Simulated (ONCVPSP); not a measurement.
# Pseudopotential generation for U: ONCV, Wu-Cohen, scalar-relativistic.

| Item | Value |
| --- | --- |
| Element | uranium |
| Generator | ONCVPSP 4.0.1 |
| Type | optimised norm-conserving Vanderbilt (ONCV) |
| Functional | Wu-Cohen |
| Relativity | scalar-relativistic |
| Frozen core | [Xe] 4f14 5d10 |
| Valence charge | 14 |
| Reference configuration | 5f3 6s2 6p6 6d1 7s2 |
| Partial waves | 6s+7s: rc 2.75 bohr, ncon 4, nbas 8, qcut 5.5 1/bohr, 2 projectors; 6p: rc 2.30 bohr, ncon 4, nbas 8, qcut 6.4 1/bohr, 3 projectors, debl 2.1 Ha; 6d: rc 2.90 bohr, ncon 4, nbas 8, qcut 3.4 1/bohr, 2 projectors, debl 2.9 Ha; 5f: rc 1.25 bohr, ncon 5, nbas 9, qcut 8 1/bohr, 3 projectors, debl 3 Ha |
| Local potential | polynomial inside 0.95 bohr (lpopt 5, dvloc0 6 Ha) |
| Core correction | none |

All-electron outer shells of the reference configuration (Wu-Cohen, scalar-relativistic, ld1.x):

```tsv
shell	level (eV)	outermost node (bohr)	outermost maximum (bohr)
5d	-98.93	0.43	0.80
6s	-47.88	0.78	1.35
6p	-23.23	0.89	1.61
7s	-4.27	1.75	3.46
5f	-3.33	0.44	1.07
6d	-2.35	1.07	2.41
```

What the tests gave:

```
Cutoffs needed      : 193 Ha and 219 Ha (the cutoffs (Ha) at which the residual kinetic energy of the hardest occupied pseudo-wave falls to 1 and 0.1 mHa per electron)
Ghost test          : ghosts flagged at negative energy: s at -311.7 eV, p at -44.8 eV, f at -18739.0 eV; GHOST(+) flagged for d at 51.1 eV; a true bound ghost makes a file unfit for plane-wave use
Configuration tests : 1 of 4 tests not solved or not reliable
```

Generation and tests took about 7 s on one core of a shared server CPU.
